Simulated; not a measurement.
All-electron atom: Pd XXXV in [Ne] 3s2.

Method: Dirac Kohn-Sham, PBE, spin-unpolarised, spherical densities, finite nucleus; Fermi nuclear charge, rms radius 4.5318 fm; computed with a radial shooting solver on a logarithmic mesh with Libxc functionals.

Energy parts (eV):
total: -111694.932
kinetic: 117571.155
electron-nucleus: -241687.221
Hartree: 14665.446
exchange-correlation: -2244.313

Orbitals (lengths in bohr, moments of r in powers of bohr; r(90%) holds 90 % of the orbital's charge):
[
 {"orbital": "1s1/2", "occ.": "2", "eigenvalue (eV)": "-26130.17", "<1/r>": "48.26", "r(90%)": "0.0571"},
 {"orbital": "2s1/2", "occ.": "2", "eigenvalue (eV)": "-5395.313", "<1/r>": "11.29", "r(90%)": "0.209"},
 {"orbital": "2p1/2", "occ.": "2", "eigenvalue (eV)": "-5165.824", "<1/r>": "11.23", "r(90%)": "0.187"},
 {"orbital": "2p3/2", "occ.": "4", "eigenvalue (eV)": "-5000.500", "<1/r>": "10.60", "r(90%)": "0.193"},
 {"orbital": "3s1/2", "occ.": "2", "eigenvalue (eV)": "-2150.835", "<1/r>": "4.573", "r(90%)": "0.477"},
 {"orbital": "3p1/2", "occ.": "0", "eigenvalue (eV)": "-2071.738", "<1/r>": "4.515", "r(90%)": "0.464"},
 {"orbital": "3p3/2", "occ.": "0", "eigenvalue (eV)": "-2030.235", "<1/r>": "4.351", "r(90%)": "0.474"},
 {"orbital": "4s1/2", "occ.": "0", "eigenvalue (eV)": "-1146.026", "<1/r>": "2.458", "r(90%)": "0.858"}
]

The highest occupied level is 3s1/2 at -2150.8 eV. The electron density at the nucleus is 1.338e+05 e/bohr^3.

Time and hardware: the calculation behind this needed 0.05 s of wall time on one thread (processor not recorded).
